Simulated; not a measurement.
C3H7FSi can be A, `C=C[SiH](C)F`, or B, `C=CC[SiH2]F`.

Program: an electronic-structure code. Geometries: PBE0-D4/def2-TZVP. ΔE: electronic, gas phase. CBS: MP2 limit from def2 TZ/QZ plus the TZ coupled-cluster correction, frozen cores. DFT in def2-TZVPP. B3LYP here is the variant with VWN-RPA as its local correlation; programs differ in this. One conformer a species, not always the lowest.

Question: Which is lower in electronic energy at CCSD(T)/CBS, and by how much? (Best estimate.)

Answer: Computed: A, by 44.5 kJ/mol.

Question: Give E(B) − E(A) in kJ/mol with PBE-D4, r2SCAN-D4, HF/def2-TZVPP, LDA (SPW92), CCSD/def2-TZVPP, B2PLYP, B3LYP-D4. (An estimate is asked.)

Answer: the program gave: PBE-D4 41.5, r2SCAN-D4 44.7, HF/def2-TZVPP 44.2, LDA (SPW92) 36.8, CCSD/def2-TZVPP 43.7, B2PLYP 44.2, B3LYP-D4 43.5. None reverses the order clearly.

Question: Does the order hold for the free energy at 298.15 K (harmonic terms from PBE0-D4)? (An estimate is asked.)

Answer: Computed: Yes: G(B) − G(A) = +42.8 kJ/mol, for one conformer each.

Largest T1 diagnostic: 0.011.

At CCSD(T), def2-SVP lies −10.4 kJ/mol from the extrapolated value and def2-TZVPP −0.9 kJ/mol. Leaving LDA and LC-ωPBE aside and taking each functional with its dispersion term where it has one, the values, not all of them listed here, spread over 5.5 kJ/mol, from revPBE-D4 to B97M-V. LDA lies −5.0 kJ/mol from PBE without D4.

Wall times of runs on species here (12 atoms): revPBE-D4/def2-TZVPP single point (2 runs), 2.6 to 2.9 s each on 2 to 4 threads; PBE0-D4/def2-TZVP vibrational analysis (2 runs), 81 s to 3.5 min each on 2 to 4 threads, plus one NVIDIA H100 GPU for one of the runs. They ran on AMD EPYC 7R13 or Intel Xeon Platinum 8259CL. The hosts and some GPUs were shared, so the times are rough. The program was a development build.
